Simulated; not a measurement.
Reaction (redistribution): `Cl[Si](Cl)(Cl)[SeH]` + `BSC=C` → `C=CS[Si](Cl)(Cl)Cl` + `B[SeH]`

Gas-phase electronic energies from the program, PBE0-D4/def2-TZVP geometries. CBS: MP2 limit from def2 TZ/QZ plus the TZ coupled-cluster correction, frozen cores. Functionals use def2-TZVPP. B3LYP here is the variant with VWN-RPA as its local correlation; programs differ in this. For Se outer-core shells are correlated without core-valence functions, which leaves a few kJ/mol of doubt a bond. Scalar relativity is left out up to krypton. One conformer a species, not always the lowest.

(1) Is it downhill or uphill in electronic energy at CCSD(T)/CBS, and by how much? (Estimate.)

(2) What do these levels give: PBE-D4, PBE0-D4, ωB97X-V, ωB97M-V, B2PLYP, r2SCAN, B3LYP, HF/def2-QZVPP, SCS-MP2/def2-QZVPP, HF/CBS(def2), MP2/CBS(def2), CCSD/CBS(def2)? (Estimate.)

Largest T1 diagnostic among the species: 0.014.

## Answers

(1) The program gave: Uphill: ΔE = +18.9 kJ/mol.

(2) Computed: PBE-D4 20.1, PBE0-D4 20.7, ωB97X-V 20.4, ωB97M-V 20.9, B2PLYP 23.1, r2SCAN 22.2, B3LYP 27.4, HF/def2-QZVPP 28.2, SCS-MP2/def2-QZVPP 19.8, HF/CBS(def2) 28.2, MP2/CBS(def2) 19.1, CCSD/CBS(def2) 20.7 kJ/mol.

The D4 term adds −8.3 kJ/mol with B3LYP and −5.0 kJ/mol with PBE0; it sums over pairs of atoms, weighted by their polarisabilities, and B3LYP, whose exchange is more repulsive, gets the larger term. In def2-TZVPP, CCSD(T) changes the Hartree–Fock value by −10.6 kJ/mol (the triples alone add −1.8 kJ/mol) and MP2 changes it by −10.5 kJ/mol.

Wall-clock times of runs on species here (5 to 10 atoms): PBE-D4/def2-TZVPP single point (4 runs), 1.3 to 6.5 s each on 2 to 4 threads, plus one NVIDIA H100 GPU for one of the runs; CCSD(T)/def2-QZVPP single point, 3.2 min on 2 threads. They ran on various AMD EPYC and Intel Xeon processors (where recorded). Some hosts and some GPUs were shared, so the times are rough. The program was a development build.
